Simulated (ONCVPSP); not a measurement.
## Cutoff test, berkelium (Bk), ONCV

* Element: Bk (Z = 97)
* Generator: ONCVPSP 4.0.1
* Type: optimised norm-conserving Vanderbilt (ONCV)
* Functional: PBE
* Relativity: scalar-relativistic
* Frozen core: [Xe] 4f14
* Valence charge: 29
* Reference configuration: 5d10 5f9 6s2 6p6 7s2
* Partial waves: 6s+7s: rc 2.40 bohr, ncon 4, nbas 7, qcut 5.4 1/bohr, 2 projectors; 6p: rc 2.70 bohr, ncon 5, nbas 8, qcut 5 1/bohr, 2 projectors, debl 3.3 Ha; 5d: rc 1.05 bohr, ncon 5, nbas 10, qcut 17.4 1/bohr, 1 projector; 5f: rc 1.55 bohr, ncon 3, nbas 8, qcut 10.7 1/bohr, 2 projectors, debl 1.9 Ha
* Local potential: polynomial inside 1.05 bohr (lpopt 5, dvloc0 0 Ha)
* Core correction: none

For each optimised wave give the share of its norm inside rc, the residual kinetic energy above qcut (Ha) and the cutoffs (Ha) for errors of 10, 1, 0.1 and 0.01 mHa per electron.

```
         wave  norm inside rc  residual KE  10 mHa  1 mHa  0.1 mHa  0.01 mHa
           6s           0.982      7.6e-07     5.7    9.1     11.2      13.0
           7s           0.099      3.1e-06     2.9    8.8     11.5      13.7
           6p           0.944      1.2e-05     4.3    5.6     10.0      13.9
p projector 2           0.175      2.4e-04     5.3    9.4     17.6      32.0
           5d           0.843      3.1e-07    77.6  102.5    120.1     133.2
           5f           0.766      3.4e-06    39.1   45.8     50.6      54.9
f projector 2           0.062      3.1e-06    35.9   44.0     50.0      54.9
```

The occupied waves need 103 Ha and 120 Ha for 1 and 0.1 mHa. Note: ghosts flagged at negative energy: s at -261.0 eV, p at -41.7 eV; no localised positive-energy state flagged. A true bound ghost makes a file unfit for plane-wave use. 1 of 4 tests not solved or not reliable.

The ONCVPSP run behind this took 8.6 s of wall time on one thread (processor not recorded).
